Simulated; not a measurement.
Sg+, 105 electrons, occupied as [Hg] 5f14 6p5.5 6d3.5 7s2 (fractional occupations, a model configuration).

Method: Dirac Kohn-Sham, OLYP, spin-unpolarised, spherical densities, finite nucleus; open shells fill j = l - 1/2 first; Fermi nuclear charge, rms radius 5.97 fm (estimated from 0.836 A^(1/3) + 0.57 fm); computed with a radial shooting solver on a logarithmic mesh with Libxc functionals.

Energy parts (Ry):
| part | energy |
|---|---|
| total | -81513.7379 |
| kinetic | 109934.5574 |
| electron-nucleus | -219735.7526 |
| Hartree | 29569.1873 |
| exchange-correlation | -1281.7299 |

Orbitals (lengths in bohr, moments of r in powers of bohr; r(90%) holds 90 % of the orbital's charge):
orbital  occ.  eigenvalue (Ry)      <r>  r(90%)       <r^4>
1s1/2       2        -12135.34  0.01088  0.0205   8.832e-08
2s1/2       2        -2402.692  0.04470  0.0718  0.00001101
2p1/2       2        -2334.291  0.03523  0.0611   5.924e-06
2p3/2       4        -1748.637  0.04757  0.0775  0.00001508
3s1/2       2        -633.7817   0.1176   0.175   0.0003929
3p1/2       2        -601.0733   0.1092   0.167   0.0003216
3p3/2       4        -461.2367   0.1312   0.197   0.0006316
3d3/2       4        -410.0068   0.1122   0.175   0.0003847
3d5/2       6        -384.4861   0.1183   0.183   0.0004599
4s1/2       2        -175.3148   0.2527   0.362    0.007487
4p1/2       2        -159.6698   0.2487   0.361    0.007314
4p3/2       4        -120.7024   0.2897   0.418     0.01317
4d3/2       4        -96.20908   0.2819   0.416     0.01276
4d5/2       6        -89.55962   0.2932   0.432     0.01480
4f5/2       6        -57.28247   0.2735   0.418     0.01280
4f7/2       8        -55.37220   0.2788   0.425     0.01371
5s1/2       2        -43.02414   0.5063   0.713      0.1147
5p1/2       2        -36.27852   0.5176   0.735      0.1284
5p3/2       4        -25.63439   0.6015   0.853      0.2338
5d3/2       4        -15.79153   0.6463   0.935      0.3336
5d5/2       6        -14.24343   0.6734   0.975      0.3938
6s1/2       2         -7.32108    1.081    1.53       2.422
6p1/2       2         -5.12537    1.177    1.69       3.545
6p3/2     3.5         -3.25256    1.432    2.06       7.935
5f5/2       6         -3.03191   0.8488    1.31       1.340
5f7/2       8         -2.75742   0.8723    1.35       1.519
7s1/2       2         -1.01924    2.794    4.06       117.5
6d3/2     3.5         -0.93568    2.053    3.14       43.07
6d5/2       0         -0.81407    2.208    3.39       59.11
7p1/2       0         -0.61727    3.495    5.21       307.1
7p3/2       0         -0.46079    4.379    6.43       715.7

The highest occupied level is 6d3/2 at -12.731 eV. The density falls to 0.001 e/bohr^3 at r = 4.42 bohr. Summed over all electrons, <r^2> = 71.89 bohr^2, which gives a Langevin (diamagnetic) susceptibility term of -56.9 x 10^-6 cm^3/mol. The electron density at the nucleus is 2.054e+07 e/bohr^3.

Time and hardware: the calculation behind this took 0.22 s (wall time) on one thread of Arm Neoverse V2. The host was shared, so the time is rough.
